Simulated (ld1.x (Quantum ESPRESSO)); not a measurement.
# Building the ultrasoft potential for Yb (Z = 70) (PBE, scalar-relativistic).

ld1.x (Quantum ESPRESSO) 7.5 was run on this input:

```
&input
   title='Yb', zed=70., rel=1, dft='PBE', iswitch=3,
   config='[Xe] 4f14 5d0.5 6s1.5 6p0',
   nld=4, rlderiv=4.05, eminld=-4.0, emaxld=5.0, deld=0.02
 /
 &inputp
   pseudotype=3, tm=.true., lloc=-1, rcloc=3.40,
   nlcc=.false.,
   which_augfun='PSQ', rmatch_augfun_nc=.true.,
   file_pseudopw='Yb.UPF', file_wfcaegen='ae.wfc', file_wfcncgen='nc.wfc', file_beta='beta', file_chi='chi', file_wfcusgen='us.wfc'
 /
8
6S  1  0   1.50   0.00  2.75  3.60  0.0
6S  1  0   0.00   0.35  2.75  3.60  0.0
5P  2  1   6.00   0.00  1.95  2.40  0.0
6P  3  1   0.00   0.00  1.95  2.40  0.0
5D  3  2   0.50   0.00  2.95  3.75  0.0
5D  3  2   0.00   0.80  2.95  3.75  0.0
4F  4  3  14.00   0.00  0.75  0.80  0.0
4F  4  3   0.00   0.80  0.75  0.80  0.0
 &test
   configts(1)='4f14 5p6 5d0.5 6s1.5 6p0'
 /
```

Command:

```bash
ld1.x < Yb.in > Yb.out
```

Resulting log (shortened: banner, matrices, multipoles, cross overlaps and the repeated all-electron block are left out):

```
[... start of the log left out ...]
       Warning: n=2, l=1 expected 0 nodes, found 1
       Setting wfc to zero for this iteration
       (This warning will only be printed once per wavefunction)

       Zero norm: self consistency problem; state:  2 (l=  1, j=0.0)

       Warning: n=3, l=2 expected 0 nodes, found 1
       Setting wfc to zero for this iteration
       (This warning will only be printed once per wavefunction)

       Zero norm: self consistency problem; state:  3 (l=  2, j=0.0)
       Zero norm: self consistency problem; state:  4 (l=  0, j=0.0)

       Warning: n=4, l=3 expected 0 nodes, found 1
       Setting wfc to zero for this iteration
       (This warning will only be printed once per wavefunction)

       Zero norm: self consistency problem; state:  1 (l=  3, j=0.0)
       Zero norm: self consistency problem; state:  2 (l=  1, j=0.0)
       Zero norm: self consistency problem; state:  3 (l=  2, j=0.0)
       Zero norm: self consistency problem; state:  4 (l=  0, j=0.0)
       Zero norm: self consistency problem; state:  1 (l=  3, j=0.0)
       Zero norm: self consistency problem; state:  2 (l=  1, j=0.0)
       Zero norm: self consistency problem; state:  3 (l=  2, j=0.0)
       Zero norm: self consistency problem; state:  4 (l=  0, j=0.0)
       Zero norm: self consistency problem; state:  1 (l=  3, j=0.0)
       Zero norm: self consistency problem; state:  2 (l=  1, j=0.0)
       Zero norm: self consistency problem; state:  3 (l=  2, j=0.0)
       Zero norm: self consistency problem; state:  4 (l=  0, j=0.0)

 %%%%%%%%%%%%%%%%%%%%%%%%%%%%%%%%%%%%%%%%%%%%%%%%%%%%%%%%%%%%%%%%%%%%%%%%%%%%%%
     Error in routine run_pseudo (1):
     Errors in PS-KS equation
 %%%%%%%%%%%%%%%%%%%%%%%%%%%%%%%%%%%%%%%%%%%%%%%%%%%%%%%%%%%%%%%%%%%%%%%%%%%%%%

     stopping ...
```

The run stopped because the pseudo-atom solver did not find the valence states with the expected number of nodes, which is the usual sign of a ghost state.

The run took about 1 s on one core of a shared server CPU.
